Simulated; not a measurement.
S3+, configuration [Ne] 3s2 3p1 (the NIST ground configuration).

Calculated with a radial shooting solver on a logarithmic mesh with Libxc functionals: Dirac Kohn-Sham, exchange-only PBE, spin-unpolarised, spherical densities, finite nucleus; open shells fill j = l - 1/2 first; Fermi nuclear charge, rms radius 3.2611 fm.

Energy parts (hartree):
| part | energy |
|---|---|
| total | -396.06408 |
| kinetic | 398.35257 |
| electron-nucleus | -926.44577 |
| Hartree | 155.89471 |
| exchange | -23.86559 |

Orbitals (lengths in bohr, moments of r in powers of bohr; <r^-3> diverges for s and p1/2; r(max) is where P^2 peaks):
orbital  occ.  eigenvalue (hartree)   r(max)      <r^4>   <1/r>  <r^-3>  small-component weight
1s1/2       2             -89.97354  0.06329  0.0004121   15.66       -                3.23e-03
2s1/2       2              -9.25565   0.3879     0.1343   3.073       -                4.94e-04
2p1/2       2              -7.26837   0.3238     0.1256   2.981       -                4.73e-04
2p3/2       4              -7.22161   0.3255     0.1279   2.960   81.14                4.70e-04
3s1/2       2              -1.87990    1.337      11.10  0.9087       -                9.29e-05
3p1/2       1              -1.44576    1.437      17.15  0.8119       -                7.81e-05
3p3/2       0              -1.44086    1.442      17.35  0.8088   8.546                7.77e-05

The highest occupied level is 3p1/2 at -39.341 eV. The density falls to 0.001 e/bohr^3 at r = 3.12 bohr. The electron density at the nucleus is 2954 e/bohr^3. For comparison, the ionisation energy in NIST's Atomic Spectra Database is 47.22 eV (semi-empirical). In exact Kohn-Sham theory the highest level is minus the ionisation energy, but local and semilocal functionals leave it too shallow, through self-interaction and a potential that decays too fast; potentials with the right tail come closer. Summed over all electrons, <r^2> = 10.59 bohr^2, which gives a Langevin (diamagnetic) susceptibility term of -8.39 x 10^-6 cm^3/mol.

Beside tabulated values, note that spin-unpolarised runs miss the spin-polarisation part of the exchange energy of open shells.

The calculation behind this took 0.09 s (wall time) on one thread (processor not recorded).
